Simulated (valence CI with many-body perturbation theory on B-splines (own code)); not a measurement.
The numbers below are computed, except where a source is named.
## Ladder of approximations for No51+

Method: configuration interaction combined with many-body perturbation theory (CI+MBPT): five valence electrons over a frozen Dirac-Fock core [Kr] 4d10, a basis of 7 s, 7 p, 7 d, 7 f, 4 g, 2 h functions for each j, with the one-electron correlation potential Σ1 (screened to all orders), the two-electron term Σ2, the three-electron term Σ3, Breit, model QED; selected single and double excitations, second order for the rest, scaled by the run's own slope (own B-spline code, finite nucleus).

The last digits are not significant, and no measured levels were compared; by estimate large intervals hold to a few tenths of a per cent, small ones and those within an open d or f shell to about a per cent. Among the levels kept, up to 510 cm⁻¹ of a level comes from second order outside the variational space, and about a tenth of that is noise between levels of different J, which matters for small intervals. Only levels of the ground parity were solved; by the run's estimate the other parity begins above the list, which can be wrong where configurations are misplaced.

Each rung adds one term. CI alone is the Dirac-Coulomb CI over the frozen core; QED comes last and gives the full result, which names the levels. Energies are above (4f5/2^5) J=5/2 on the same rung, in eV.

Levels are named by their leading jj configuration (3d3/2^4 stands for four electrons in 3d with j = 3/2), which in mixed levels can hold well under half, so a name can repeat and another be missing. Letters in brackets count levels of one name in rising energy.

| Level | CI alone | + Σ1 | + Σ2 | + Σ3 | + Breit | Full |
| --- | --- | --- | --- | --- | --- | --- |
| (4f5/2^4 4f7/2) J=7/2 [a] | 20.848 | 21.027 | 21.497 | 21.551 | 20.739 | 20.830 |
| (4f5/2^4 4f7/2) J=5/2 [a] | 22.423 | 22.602 | 22.993 | 23.023 | 22.301 | 22.392 |
| (4f5/2^4 4f7/2) J=3/2 [a] | 23.328 | 23.507 | 23.916 | 23.954 | 23.257 | 23.347 |
| (4f5/2^4 4f7/2) J=1/2 | 25.580 | 25.767 | 26.155 | 26.143 | 25.358 | 25.451 |
| (4f5/2^4 4f7/2) J=15/2 | 27.576 | 27.759 | 28.236 | 28.193 | 26.325 | 26.414 |
| (4f5/2^4 4f7/2) J=9/2 [a] | 27.754 | 27.949 | 28.320 | 28.361 | 27.138 | 27.234 |
| (4f5/2^4 4f7/2) J=11/2 [a] | 29.605 | 29.798 | 30.089 | 30.136 | 28.752 | 28.847 |
| (4f5/2^4 4f7/2) J=13/2 | 30.663 | 30.858 | 31.126 | 31.122 | 29.469 | 29.563 |
| (4f5/2^4 4f7/2) J=7/2 [b] | 31.738 | 31.949 | 32.158 | 32.207 | 31.115 | 31.218 |
| (4f5/2^4 4f7/2) J=9/2 [b] | 34.966 | 35.179 | 35.215 | 35.264 | 34.037 | 34.139 |
| (4f5/2^4 4f7/2) J=5/2 [b] | 36.868 | 37.076 | 36.895 | 37.086 | 36.260 | 36.358 |
| (4f5/2^4 4f7/2) J=11/2 [b] | 38.699 | 38.917 | 38.808 | 38.952 | 37.584 | 37.687 |
| (4f5/2^4 4f7/2) J=3/2 [b] | 39.654 | 39.858 | 39.396 | 39.699 | 38.904 | 38.998 |
| (4f5/2^3 4f7/2^2) J=9/2 [a] | 45.924 | 46.272 | 47.086 | 47.151 | 45.542 | 45.717 |
| (4f5/2^3 4f7/2^2) J=5/2 [a] | 46.844 | 47.204 | 48.015 | 48.039 | 46.597 | 46.778 |
| (4f5/2^3 4f7/2^2) J=15/2 [a] | 48.871 | 49.234 | 50.175 | 50.193 | 47.664 | 47.846 |
| (4f5/2^3 4f7/2^2) J=3/2 [a] | 48.271 | 48.634 | 49.488 | 49.541 | 48.076 | 48.257 |
| (4f5/2^3 4f7/2^2) J=11/2 [a] | 48.939 | 49.305 | 50.123 | 50.181 | 48.178 | 48.361 |
| (4f5/2^3 4f7/2^2) J=7/2 [a] | 48.813 | 49.157 | 49.737 | 49.818 | 48.356 | 48.526 |
| (4f5/2^3 4f7/2^2) J=1/2 | 48.852 | 49.207 | 50.008 | 50.023 | 48.680 | 48.857 |
| (4f5/2^3 4f7/2^2) J=13/2 [a] | 50.102 | 50.471 | 51.260 | 51.301 | 49.029 | 49.214 |
| (4f5/2^3 4f7/2^2) J=17/2 [a] | 51.323 | 51.686 | 52.569 | 52.591 | 49.753 | 49.933 |
| (4f5/2^4 4f7/2) J=7/2 [c] | 50.878 | 51.129 | 50.649 | 50.837 | 49.909 | 50.022 |
| (4f5/2^3 4f7/2^2) J=5/2 [b] | 51.977 | 52.325 | 52.791 | 52.859 | 51.471 | 51.643 |
| (4f5/2^3 4f7/2^2) J=7/2 [b] | 52.531 | 52.895 | 53.589 | 53.659 | 51.881 | 52.061 |
| (4f5/2^3 4f7/2^2) J=9/2 [b] | 53.287 | 53.652 | 54.161 | 54.238 | 52.411 | 52.592 |
| (4f5/2^3 4f7/2^2) J=15/2 [b] | 54.738 | 55.109 | 55.812 | 55.820 | 53.187 | 53.370 |
| (4f5/2^3 4f7/2^2) J=19/2 | 55.676 | 56.050 | 56.840 | 56.863 | 53.512 | 53.695 |
| (4f5/2^3 4f7/2^2) J=9/2 [c] | 54.457 | 54.831 | 55.523 | 55.580 | 53.612 | 53.796 |
| (4f5/2^3 4f7/2^2) J=21/2 | 56.159 | 56.528 | 57.320 | 57.367 | 53.673 | 53.854 |
| (4f5/2^3 4f7/2^2) J=3/2 [b] | 54.265 | 54.626 | 55.096 | 55.152 | 53.713 | 53.889 |

(1) How does the ionisation energy move along the ladder, and which term matters most?

Answers

(1) CI alone 2825.7, + Σ1 2829.5, + Σ2 2844.3, + Σ3 2844.4, + Breit 2842.7, + QED 2843.0 eV. The largest step is Σ2, 14.8 eV. NIST lists 2760 ± 140 eV (theoretical).

Cost: the calculation behind this needed 7 min of wall time on one thread of Intel Xeon at 2.3 GHz. The host was shared with other jobs.
